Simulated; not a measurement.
One change: `O=[C]([AlH2])O[SiH3]` becomes `O=C([SiH3])O[SiH3]`.

PBE0-D4/def2-TZVP geometries, multiplicity 1.

| property | `O=[C]([AlH2])O[SiH3]` |
| --- | --- |
| size of the dipole moment (B3LYP/def2-TZVPP) / D | 1.40 |
| size of the dipole moment (PBE/def2-TZVPP) / D | 1.26 |
| LUMO energy (ωB97M-V/def2-TZVPP) / eV | -0.67 |
| HOMO–LUMO gap (PBE0/def2-TZVPP) / eV | 5.21 |
| LUMO energy (PBE0/def2-TZVPP) / eV | -2.40 |
| size of the dipole moment (ωB97M-V/def2-TZVPP) / D | 1.46 |

What does the change do to each property? (Best estimate.)

The program gave:
```
                                          property  `O=C([SiH3])O[SiH3]`  shift
  size of the dipole moment (B3LYP/def2-TZVPP) / D                  1.44   0.04
    size of the dipole moment (PBE/def2-TZVPP) / D                  1.32   0.06
             LUMO energy (ωB97M-V/def2-TZVPP) / eV                  1.16   1.83
              HOMO–LUMO gap (PBE0/def2-TZVPP) / eV                  7.06   1.85
                LUMO energy (PBE0/def2-TZVPP) / eV                 -1.02   1.38
size of the dipole moment (ωB97M-V/def2-TZVPP) / D                  1.47   0.01
```

With PBE0 the HOMO falls by 0.47 eV and the LUMO rises by 1.38 eV, so the gap widens by about 1.85 eV. PBE moves the HOMO by -0.41 eV and ωB97M-V by -0.50 eV. Dipoles are sizes alone; their direction can turn.

B3LYP here is the variant with VWN-RPA as its local correlation; programs differ in this.

Positive LUMOs are unbound, so they and the gaps depend on the basis.

Wall-clock times of runs on species here (10 to 11 atoms): PBE0-D4/def2-TZVPP single point (2 runs), 2.7 to 3.4 s each; wB97M-V/def2-TZVPP single point (2 runs), 11 to 13 s each; PBE0-D4/def2-TZVP relaxation (2 runs), 24 to 30 s each. They ran on 4 threads of Arm Neoverse V1 or Arm Neoverse V2. The hosts were shared, so the times are rough. The program was a development build.
